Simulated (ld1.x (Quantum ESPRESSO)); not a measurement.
**thorium (Th): ultrasoft pseudisation with LDA (PZ), scalar-relativistic reference atom.**

The input file (ld1.x (Quantum ESPRESSO) 7.5):

```
&input
   title='Th', zed=90., rel=1, dft='PZ', iswitch=3,
   config='[Rn] 5f0 6d1 7s0 7p0',
   nld=4, rlderiv=4.60, eminld=-4.0, emaxld=5.0, deld=0.02
 /
 &inputp
   pseudotype=3, tm=.true., lloc=-1, rcloc=2.35,
   nlcc=.false.,
   which_augfun='PSQ', rmatch_augfun_nc=.true.,
   file_pseudopw='Th.UPF', file_wfcaegen='ae.wfc', file_wfcncgen='nc.wfc', file_beta='beta', file_chi='chi', file_wfcusgen='us.wfc'
 /
8
7S  1  0   0.00   0.00  3.20  3.40  0.0
7S  1  0   0.00  -1.05  3.20  3.40  0.0
7P  2  1   0.00   0.00  3.55  4.25  0.0
7P  2  1   0.00   4.20  3.55  4.25  0.0
6D  3  2   1.00   0.00  2.50  2.85  0.0
6D  3  2   0.00  -0.10  2.50  2.85  0.0
5F  4  3   0.00   0.00  1.40  1.75  0.0
5F  4  3   0.00   2.90  1.40  1.75  0.0
 &test
   configts(1)='5f0 6d1 7s0 7p0'
 /
```

Command:

```bash
ld1.x < Th.in > Th.out
```

Resulting log (shortened: banner, matrices, multipoles, cross overlaps and the repeated all-electron block are left out):

```
Program LD1 v.7.5
     --------------------------- All-electron run ----------------------------

     Th
     scalar relativistic calculation

     atomic number is 90.00
     dft =PZ   lsd =0 sic =0 latt =0  beta=0.20 tr2=1.0E-14
     Exchange-correlation= PZ
                           (   1   1   0   0   0   0   0)
     mesh =1289 r(mesh) =  99.50325 a.u. xmin = -7.00 dx = 0.01250
     1 Ry =  13.60569312 eV, c = 137.03599908

     n l     nl                  e(Ry)          e(Ha)          e(eV)
     1 0     1S 1( 2.00)     -8085.1670     -4042.5835   -110004.3009
     2 0     2S 1( 2.00)     -1500.7233      -750.3616    -20418.3800
     2 1     2P 1( 6.00)     -1256.0201      -628.0100    -17089.0239
     3 0     3S 1( 2.00)      -377.3648      -188.6824     -5134.3099
     3 1     3P 1( 6.00)      -309.0870      -154.5435     -4205.3423
     4 0     4S 1( 2.00)       -96.0728       -48.0364     -1307.1370
     4 1     4P 1( 6.00)       -73.7558       -36.8779     -1003.4987
     3 2     3D 1(10.00)      -247.9197      -123.9599     -3373.1196
     5 0     5S 1( 2.00)       -22.4992       -11.2496      -306.1178
     5 1     5P 1( 6.00)       -15.6754        -7.8377      -213.2747
     4 2     4D 1(10.00)       -50.6591       -25.3295      -689.2516
     6 0     6S 1( 2.00)        -5.0363        -2.5182       -68.5229
     5 2     5D 1(10.00)        -8.3527        -4.1764      -113.6449
     4 3     4F 1(14.00)       -25.9129       -12.9565      -352.5631
     6 1     6P 1( 6.00)        -3.3394        -1.6697       -45.4347
     5 3     5F 1( 0.00)        -1.9222        -0.9611       -26.1529
     6 2     6D 1( 1.00)        -1.6963        -0.8481       -23.0791
     7 0     7S 1( 0.00)        -1.6243        -0.8122       -22.1001
     7 1     7P 1( 0.00)        -1.1925        -0.5962       -16.2245

     final scf error:  7.7E-15 reached in  25 iterations

     Etot =  -52865.693292 Ry,  -26432.846646 Ha, -719274.399663 eV

     Ekin =   61678.676705 Ry,   30839.338352 Ha,  839181.147475 eV
     Encl = -133264.581020 Ry,  -66632.290510 Ha,-1813156.993521 eV
     Eh   =   19599.302870 Ry,    9799.651435 Ha,  266662.100268 eV
     Exc  =    -879.091846 Ry,    -439.545923 Ha,  -11960.653885 eV

     normalization and overlap integrals

     s(1S/1S) =  1.000000  <r> =   0.0141  <r2> =    0.0003  r(max) =   0.0084
     s(2S/2S) =  1.000000  <r> =   0.0592  <r2> =    0.0042  r(max) =   0.0498
     s(2P/2P) =  1.000000  <r> =   0.0549  <r2> =    0.0037  r(max) =   0.0423
     s(3S/3S) =  1.000000  <r> =   0.1528  <r2> =    0.0267  r(max) =   0.1405
     s(3P/3P) =  1.000000  <r> =   0.1566  <r2> =    0.0285  r(max) =   0.1441
     s(4S/4S) =  1.000000  <r> =   0.3318  <r2> =    0.1242  r(max) =   0.3167
     s(4P/4P) =  1.000000  <r> =   0.3567  <r2> =    0.1445  r(max) =   0.3371
     s(3D/3D) =  1.000000  <r> =   0.1422  <r2> =    0.0236  r(max) =   0.1165
     s(5S/5S) =  1.000000  <r> =   0.6967  <r2> =    0.5424  r(max) =   0.6621
     s(5P/5P) =  1.000000  <r> =   0.7846  <r2> =    0.6907  r(max) =   0.7318
     s(4D/4D) =  1.000000  <r> =   0.3709  <r2> =    0.1583  r(max) =   0.3371
     s(6S/6S) =  1.000000  <r> =   1.5224  <r2> =    2.5832  r(max) =   1.4017
     s(5D/5D) =  1.000000  <r> =   0.9284  <r2> =    0.9788  r(max) =   0.8292
     s(4F/4F) =  1.000000  <r> =   0.3702  <r2> =    0.1610  r(max) =   0.2975
     s(6P/6P) =  1.000000  <r> =   1.8367  <r2> =    3.7722  r(max) =   1.6698
     s(5F/5F) =  1.000000  <r> =   1.4974  <r2> =    2.6955  r(max) =   1.1476
     s(6D/6D) =  1.000000  <r> =   2.5731  <r2> =    7.4571  r(max) =   2.2540
     s(7S/7S) =  1.000000  <r> =   3.3081  <r2> =   12.1261  r(max) =   3.1196
     s(7P/7P) =  1.000000  <r> =   4.0214  <r2> =   17.9549  r(max) =   3.8102

     ------------------------ End of All-electron run ------------------------

     --------------------- Generating US pseudopotential ---------------------

      Generating local potential from pseudized AE potential:
      Matching radius rcloc =   2.3500

      Local pseudo, rcloc= 2.340 Estimated cut-off energy=     4.25 Ry
      Wfc-us  7S rcutus= 3.405  Estimated cut-off energy=     4.06 Ry
      Wfc-us  7S rcutus= 3.405  Estimated cut-off energy=     5.03 Ry
      Wfc-us  7P rcutus= 4.264  Estimated cut-off energy=     4.31 Ry
      Wfc-us  7P rcutus= 4.264  Estimated cut-off energy=     7.28 Ry
      Wfc-us  6D rcutus= 2.858  Estimated cut-off energy=    14.17 Ry
      Wfc-us  6D rcutus= 2.858  Estimated cut-off energy=    22.52 Ry
      Wfc-us  5F rcutus= 1.734  Estimated cut-off energy=    52.33 Ry
      Wfc-us  5F rcutus= 1.734  Estimated cut-off energy=    91.26 Ry

      Problem with multipole  3  1:  8  3 l3=  4     -0.0000127
      Problem with multipole  4  1:  8  3 l3=  4     -0.0000153
      Problem with multipole  8  3:  8  3 l3=  2     -0.0000130
      Problem with multipole  8  3:  8  3 l3=  4     -0.0000248
      Problem with multipole  8  3:  8  3 l3=  6     -0.0000475

     Q pseudized with Bessel functions
     Expected ecutrho=     314.6360 due to l1=  3   l2=  3

     ------------------- End of pseudopotential generation -------------------

     Computing logarithmic derivative in   4.62492
     Computing logarithmic derivative in   4.62492
     Computing the partial wave expansion
     R is outside the sphere for l=    0 j= 0.00
     R is outside the sphere for l=    0 j= 0.00
     R is outside the sphere for l=    1 j= 0.00
     R is outside the sphere for l=    1 j= 0.00
     R is outside the sphere for l=    2 j= 0.00
     R is outside the sphere for l=    2 j= 0.00
     R is outside the sphere for l=    3 j= 0.00
     R is outside the sphere for l=    3 j= 0.00

     ---------------------- Testing the pseudopotential ----------------------

     Th
     scalar relativistic calculation

     atomic number is 90.00   valence charge is  4.00
     dft =PZ   lsd =0 sic =0 latt =0  beta=0.20 tr2=1.0E-14
     mesh =1289 r(mesh) =  99.50325 xmin = -7.00 dx = 0.01250

     n l     nl             e AE (Ry)        e PS (Ry)    De AE-PS (Ry)
     4 3     5F   1( 0.00)       -1.92221       -1.92221        0.00000
     3 2     6D   1( 1.00)       -1.69628       -1.69628        0.00000
     1 0     7S   1( 0.00)       -1.62433       -1.62433        0.00000
     2 1     7P   1( 0.00)       -1.19248       -1.19248        0.00000

     eps = 1.8E-18  iter =  3

     Etot =  -52865.693292 Ry,  -26432.846646 Ha, -719274.399663 eV
     Etotps =    -1.952612 Ry,      -0.976306 Ha,     -26.566646 eV

     Ekin =       1.951485 Ry,       0.975742 Ha,      26.551306 eV
     Encl =      -4.165505 Ry,      -2.082752 Ha,     -56.674582 eV
     Ehrt =       0.349164 Ry,       0.174582 Ha,       4.750623 eV
     Ecxc =      -0.309274 Ry,      -0.154637 Ha,      -4.207882 eV
     Epseu=       0.221517 Ry,       0.110758 Ha,       3.013890 eV

     ---------------------- End of pseudopotential test ----------------------
```

Note: ghost states, extra bound levels that the all-electron valence spectrum of the same l lacks: p at -1463.2 eV, s at -96.5 eV (d not tested). A true bound ghost makes a file unfit for plane-wave use. Its overlap operator is not positive definite in a basis up to 400 Ry (lowest eigenvalue d -2.82), so the file is unfit for use: the generalised eigenproblem breaks down once the basis is large enough, and its test numbers describe a broken file.

Generation and configuration tests took about 3.5 s on one core of a shared server CPU.

Transferability test of the new file with ld1.x, input:

```
&input
   title='Th', zed=90., rel=1, dft='PZ', iswitch=2,
   config='[Rn] 5f0 6d1 7s0 7p0'
 /
 &test
   file_pseudo='Th.UPF', nconf=10,
   configts(1)='5f0 6d1 7s0 7p0',
   configts(2)='5f0 6d2 7s2 7p0',
   configts(3)='5f0 6d2 7s1 7p0',
   configts(4)='5f0 6d2 7s0 7p0',
   configts(5)='5f0 6d2 7s1.5 7p0',
   configts(6)='5f0 6d1 7s2 7p0',
   configts(7)='5f0 6d1 7s2 7p1',
   configts(8)='5f0 6d3 7s1 7p0',
   configts(9)='5f0 6d1 7s0 7p0', lsdts(9)=1,
   configts(10)='5f0 6d2 7s2 7p0', lsdts(10)=1
 /
```

```bash
ld1.x < Th.test.in > Th.test.out
```

Pseudopotential blocks of its output, shortened (energy terms left out; the distinct warnings before each block abridged to one line each):

```
     ---------------------- Testing the pseudopotential ----------------------

     n l     nl             e AE (Ry)        e PS (Ry)    De AE-PS (Ry)
     4 3     5F   1( 0.00)       -1.92221       -1.92221        0.00000
     3 2     6D   1( 1.00)       -1.69628       -1.69628        0.00000
     1 0     7S   1( 0.00)       -1.62433       -1.62433        0.00000
     2 1     7P   1( 0.00)       -1.19248       -1.19248        0.00000

     eps = 1.8E-18  iter =  3

     Etot =  -52865.693292 Ry,  -26432.846646 Ha, -719274.399663 eV
     Etotps =    -1.952612 Ry,      -0.976306 Ha,     -26.566646 eV

     ---------------------- End of pseudopotential test ----------------------

          Warning: n=2, l=1 expected 0 nodes, found 1
     ---------------------- Testing the pseudopotential ----------------------

     n l     nl             e AE (Ry)        e PS (Ry)    De AE-PS (Ry)
     4 3     5F   1( 0.00)       -0.29307       -0.28746       -0.00561  !
     3 2     6D   1( 2.00)       -0.23603       -0.24413        0.00810  !
     1 0     7S   1( 2.00)       -0.33612       -0.34839        0.01227  !
     2 1     7P   1( 0.00)       -0.09826       -0.09826        0.00000

     eps = 7.9E-15  iter = 38

     Etot =  -52868.530616 Ry,  -26434.265308 Ha, -719313.003428 eV
     Etotps =    -4.831588 Ry,      -2.415794 Ha,     -65.737101 eV
     dEtot_ae =      -2.837324 Ry
     dEtot_ps =      -2.878975 Ry,   Delta E=       0.041651 Ry

     ---------------------- End of pseudopotential test ----------------------

          ---------------------- Testing the pseudopotential ----------------------

     n l     nl             e AE (Ry)        e PS (Ry)    De AE-PS (Ry)
     4 3     5F   1( 0.00)       -0.73691       -0.74332        0.00641  !
     3 2     6D   1( 2.00)       -0.64933       -0.66628        0.01695  !
     1 0     7S   1( 1.00)       -0.71419       -0.72866        0.01447  !
     2 1     7P   1( 0.00)       -0.41514       -0.41514        0.00000

     eps = 2.0E-15  iter = 14

     Etot =  -52868.009188 Ry,  -26434.004594 Ha, -719305.909038 eV
     Etotps =    -4.296298 Ry,      -2.148149 Ha,     -58.454118 eV
     dEtot_ae =      -2.315896 Ry
     dEtot_ps =      -2.343686 Ry,   Delta E=       0.027790 Ry

     ---------------------- End of pseudopotential test ----------------------

          ---------------------- Testing the pseudopotential ----------------------

     n l     nl             e AE (Ry)        e PS (Ry)    De AE-PS (Ry)
     4 3     5F   1( 0.00)       -1.24217       -1.25106        0.00889  !
     3 2     6D   1( 2.00)       -1.11047       -1.13236        0.02189  !
     1 0     7S   1( 0.00)       -1.12429       -1.13405        0.00976  !
     2 1     7P   1( 0.00)       -0.76441       -0.76441        0.00000

     eps = 9.4E-15  iter =  6

     Etot =  -52867.091889 Ry,  -26433.545945 Ha, -719293.428548 eV
     Etotps =    -3.365649 Ry,      -1.682824 Ha,     -45.791987 eV
     dEtot_ae =      -1.398597 Ry
     dEtot_ps =      -1.413037 Ry,   Delta E=       0.014439 Ry

     ---------------------- End of pseudopotential test ----------------------

          ---------------------- Testing the pseudopotential ----------------------

     n l     nl             e AE (Ry)        e PS (Ry)    De AE-PS (Ry)
     4 3     5F   1( 0.00)       -0.50617       -0.50710        0.00092
     3 2     6D   1( 2.00)       -0.43554       -0.44828        0.01274  !
     1 0     7S   1( 1.50)       -0.51982       -0.53367        0.01385  !
     2 1     7P   1( 0.00)       -0.25071       -0.25071        0.00000

     eps = 2.8E-15  iter = 15

     Etot =  -52868.317209 Ry,  -26434.158605 Ha, -719310.099880 eV
     Etotps =    -4.611541 Ry,      -2.305770 Ha,     -62.743206 eV
     dEtot_ae =      -2.623918 Ry
     dEtot_ps =      -2.658928 Ry,   Delta E=       0.035011 Ry

     ---------------------- End of pseudopotential test ----------------------

          ---------------------- Testing the pseudopotential ----------------------

     n l     nl             e AE (Ry)        e PS (Ry)    De AE-PS (Ry)
     4 3     5F   1( 0.00)       -0.83468       -0.83323       -0.00145
     3 2     6D   1( 1.00)       -0.71201       -0.71135       -0.00066
     1 0     7S   1( 2.00)       -0.75708       -0.77854        0.02147  !
     2 1     7P   1( 0.00)       -0.44328       -0.45599        0.01271  !

     eps = 3.3E-15  iter = 28

     Etot =  -52868.064086 Ry,  -26434.032043 Ha, -719306.655959 eV
     Etotps =    -4.359514 Ry,      -2.179757 Ha,     -59.314205 eV
     dEtot_ae =      -2.370794 Ry
     dEtot_ps =      -2.406901 Ry,   Delta E=       0.036107 Ry

     ---------------------- End of pseudopotential test ----------------------
```

The test run then stopped with an error in chargeps: “negative rho”.
